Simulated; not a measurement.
The numbers below are computed, except where a source is named.
No XXXII, configuration [Xe] 4f14 5d3. Code: a radial shooting solver on a logarithmic mesh with Libxc functionals. Model: scalar-relativistic Kohn-Sham, BLYP, spin-polarised, spherical densities, finite nucleus; open shells are filled with parallel spins first (spin-orbit coupling, left out, can overturn this in heavy ions); Fermi nuclear charge, rms radius 5.9 fm (estimated from 0.836 A^(1/3) + 0.57 fm).

Radial electron density D(r) = 4 pi r^2 rho(r):

| r (bohr) | D(r) (e/bohr) | spin D(r) |
|---|---|---|
| 0.000647 | 23.15 | -0.000248 |
| 0.0008493 | 32.12 | -0.000341 |
| 0.001115 | 43.90 | -0.000458 |
| 0.001475 | 59.35 | -0.000607 |
| 0.001936 | 77.63 | -0.000771 |
| 0.002541 | 98.43 | -0.000941 |
| 0.003336 | 119.9 | -0.00109 |
| 0.004378 | 138.8 | -0.00118 |
| 0.005747 | 150.9 | -0.00118 |
| 0.007543 | 152.5 | -0.00101 |
| 0.009901 | 144.1 | -0.000368 |
| 0.0131 | 133.4 | 0.00243 |
| 0.0172 | 136.3 | 0.0136 |
| 0.02257 | 161.7 | 0.0528 |
| 0.02963 | 196.1 | 0.168 |
| 0.03889 | 205.4 | 0.437 |
| 0.05104 | 178.9 | 0.899 |
| 0.067 | 163.5 | 1.34 |
| 0.08794 | 191.2 | 1.18 |
| 0.1164 | 194.7 | 0.245 |
| 0.1527 | 142.9 | 0.229 |
| 0.2005 | 133.7 | 2.07 |
| 0.2631 | 147.4 | 2.13 |
| 0.3454 | 97.19 | -0.0194 |
| 0.4533 | 50.28 | 2.90 |
| 0.595 | 32.53 | 7.14 |
| 0.781 | 12.10 | 4.28 |
| 1.033 | 1.426 | 0.704 |
| 1.356 | 0.04678 | 0.0302 |
| 1.78 | 0.0002832 | 0.000226 |

D(r) has 4 maxima, at r = 0.00685, 0.0362, 0.103, 0.249 bohr, and minima at 0.0145, 0.0644, 0.179 bohr, inside which lie 1.81, 10.71, 30.14 electrons.

The calculation behind this needed 0.36 s (wall time) on one thread (processor not recorded).
